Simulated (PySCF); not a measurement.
A species of formula C4H13NSSi2 has this rotational fingerprint, computed with PBE0/pcSseg-1 in PySCF (dipole) on a GFN2-xTB geometry, gas phase:

```
Rotational constants : A = 1567, B = 1141, C = 732.9 MHz
Dipole components    : |μa| = 0.95 D, |μb| = 2.66 D, |μc| = 0.33 D
Inertial defect      : -75.81 u·Å²
κ                    : -0.02
```

Question: Which candidate fits, each taken in the one conformer that was computed?
A. `[CH3:1][C:2]1([CH3:3])[CH2:4][NH:5][Si@H:6]1[S:7][SiH3:8]` with N5–Si6–S7–Si8 -65°, C1–C2–C4–N5 -127°, C2–C4–N5–Si6 11°, C4–N5–Si6–S7 -126°, C1–C2–Si6–N5 123°
B. `[CH3:1][N:2]1[CH2:3][CH2:4][SiH2:5][S:6][Si@@H:7]1[CH3:8]` with C1–N2–C3–C4 98°, N2–C3–C4–Si5 74°, C3–C4–Si5–S6 -15°, C4–Si5–S6–Si7 -38°
C. `[CH3:1][S:2][Si@@H:3]([SiH3:4])[NH:5][CH:6]1[CH2:7][CH2:8]1` with C1–S2–Si3–Si4 61°, S2–Si3–N5–C6 -168°, Si3–N5–C6–C7 180°
D. `[CH2:1]=[CH:2][CH2:3][NH:4][Si@H:5]([SiH3:6])[S:7][CH3:8]` with C1–C2–C3–N4 115°, C2–C3–N4–Si5 -74°, C3–N4–Si5–Si6 -60°, N4–Si5–S7–C8 173°
E. `[CH2:1]=[C:2]([S:3][CH3:4])[Si@H:5]([CH3:6])[SiH2:7][NH2:8]` with C1–C2–S3–C4 -4°, C1–C2–Si5–C6 -129°, C2–Si5–Si7–N8 -171°, Si5–Si7–N8–H -174° and 49°
F. `[H]/[N:5]=[CH:4]\[C:2]([CH3:1])([CH3:3])[SiH2:6][S:7][SiH3:8]` with C1–C2–C4–N5 -140°, C1–C2–Si6–S7 60°, C2–Si6–S7–Si8 -179°

Answer: B. It is CN1CC[SiH2]S[Si@@H]1C, an asymmetric top, point group C1. The candidates at the same level (rigid rotor, commonest isotopes):

```csv
SMILES,A (MHz),B (MHz),C (MHz),μa (D),μb (D),μc (D),Δ (u·Å²),point group,rotor
[H]/N=C\C(C)(C)[SiH2]S[SiH3],2624,559.0,524.9,1.82,0.49,0.04,-133.77,C1,near-prolate asymmetric top
CN1CC[SiH2]S[Si@@H]1C,1567,1141,732.9,0.95,2.66,0.33,-75.81,C1,asymmetric top
CS[Si@@H]([SiH3])NC1CC1,1777,665.8,523.3,0.35,0.80,0.27,-77.74,C1,asymmetric top
C=CCN[Si@H]([SiH3])SC,1660,665.9,548.4,0.81,0.28,0.71,-141.89,C1,asymmetric top
C=C(SC)[Si@H](C)[SiH2]N,1915,608.5,579.5,0.06,0.22,1.05,-222.35,C1,near-prolate asymmetric top
CC1(C)CN[Si@H]1S[SiH3],2488,673.5,617.5,0.52,1.89,0.21,-135.01,C1,near-prolate asymmetric top
```

`[H]/N=C\C(C)(C)[SiH2]S[SiH3]` has A 68 % too high; `C=C(SC)[Si@H](C)[SiH2]N` has B 47 % too low; `C=CCN[Si@H]([SiH3])SC` has B 42 % too low; `CC1(C)CN[Si@H]1S[SiH3]` has A 59 % too high; `CS[Si@@H]([SiH3])NC1CC1` has B 42 % too low. No structure here is proved a minimum.

Time and hardware: 6 timed runs behind this (PBE0/pcSseg-1 NMR shielding; inputs of 21 atoms) needed 53 s to 2.3 min of wall time each (median 82 s), on one thread of various Arm Neoverse and Intel Xeon processors. The hosts were shared, so the times are rough.
